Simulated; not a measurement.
Reactions of `F[SiH2][SnH3]`.

Computed with an electronic-structure code on PBE0-D4/def2-TZVP structures; ΔE is electronic, products minus reactants. CBS: MP2 limit from def2 TZ/QZ plus the TZ coupled-cluster correction, frozen cores. This one scheme is used for every species. Elements past krypton have def2 core potentials. For Sn outer-core shells are correlated without core-valence functions, which leaves a few kJ/mol of doubt a bond. One conformer a species, not always the lowest.

Order these by ΔE at CCSD(T)/CBS, lowest first. (Estimate.)
A. `F[SiH2][SnH3]` + `BC(=C)O` → `BC(=C)O[SiH2]F` + `[SnH4]`
B. `F[SiH2][SnH3]` + HCl → `Cl[SiH2][SnH3]` + H–F
C. `F[SiH2][SnH3]` + H₂ → `[SiH3][SnH3]` + H–F
D. `F[SiH2][SnH3]` + `N[SiH](O)F` → `N[SiH](F)[O][SnH3]` + `F[SiH3]`
E. `F[SiH2][SnH3]` → `[SiH2]` + `[F][SnH3]`
F. `F[SiH2][SnH3]` + H₂S → `S[SiH2][SnH3]` + H–F
G. `F[SiH2][SnH3]` + CH₃OH → `CO[SiH2][SnH3]` + H–F
H. `F[SiH2][SnH3]` + `CO[SiH](O)F` → `CO[SiH](F)O[SiH2]F` + `[SnH4]`

H (-111.1 kJ/mol), A (-81.2 kJ/mol), D (-25.5 kJ/mol), B (+25.1 kJ/mol), G (+33.6 kJ/mol), F (+58.8 kJ/mol), C (+93.9 kJ/mol), E (+327.1 kJ/mol).

Largest T1 diagnostic: 0.014, for `[SiH2]`.

Wall times of runs on species here: PBE0-D4/def2-TZVP vibrational analysis (16 runs), 0.15 s to 6.5 min each. They ran on 2 to 4 threads of various AMD EPYC, Arm Neoverse and Intel Xeon processors (where recorded). Some shared hosts; development build.
